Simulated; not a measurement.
PBE against PBE0 for RhS. Each level is taken at its own relaxed geometries (where no basis is named, def2-TZVP with def2 ECPs; DFT functionals carry a dispersion term only where D3 is named).

The structure compared is the lowest at PBE0 among those that both levels reach and that pass the checks made (modes over 15 cm⁻¹, clear bonding, no singlet with degenerate open orbitals and, where defined, T1 under 0.022 for singlets or 0.03 for open shells and <S²> within 0.1 of the pure value). Its geometry at PBE:

```xyz
2

Rh     0.0371     0.0107    -1.0294
S     -0.0371    -0.0107     1.0294
```
Charge 0, spin multiplicity 4.

```json
[
 {"quantity": "sextet above quartet (kcal/mol)", "PBE": "44.2", "r2SCAN": "34.6", "B3LYP (VWN5)": "41.5", "PBE0": "[?]"},
 {"quantity": "mean S–Rh bond of the quartet (Å)", "PBE": "2.060", "r2SCAN": "2.062", "B3LYP (VWN5)": "2.069", "PBE0": "[?]"},
 {"quantity": "highest mode of the quartet (cm⁻¹)", "PBE": "494", "r2SCAN": "478", "B3LYP (VWN5)": "489", "PBE0": "[?]"}
]
```

### Question
Estimate the withheld PBE0 values from the levels shown.

### Answer

- sextet above quartet (kcal/mol), PBE0: 39.6
- mean S–Rh bond of the quartet (Å), PBE0: 2.046
- highest mode of the quartet (cm⁻¹), PBE0: 511

PBE − PBE0: sextet above quartet (kcal/mol) +4.6; mean S–Rh bond of the quartet (Å) +0.014; highest mode of the quartet (cm⁻¹) -16.

Energy differences are electronic, without zero-point terms. Open shells are unrestricted. Multiplicity 2 is left out (<S²> = 1.769 at PBE0). The multiplicity alone is fixed; the levels may sit in different spatial states. CCSD(T) was run as well and its T1 diagnostic is 0.038 or more at all its ends: a warning sign that the checks above can't see in DFT.

PBE0 is itself an approximate functional, so these are differences between two approximations. Differences are taken before rounding.
Like structures have the same bonds, angles within 12° and torsions within 30°; open shells and d-metal species must also agree within 0.045 Å and 12 % in the top mode, and such a diatomic may not be both longer by over 0.015 Å and stiffer by over 3 % at one level, to screen out the grossest mismatches of electronic state.
Spin–orbit coupling is left out, which matters for heavy atoms.
Bonds are judged by distance (1.2 times the sum of covalent radii, 1.32 for bridging hydrogen, 1.5 where pieces are held stiffly; atoms across a flat four-ring of two O, N, S or halogen bridges, and doubly bridged s-block atoms, are not joined).
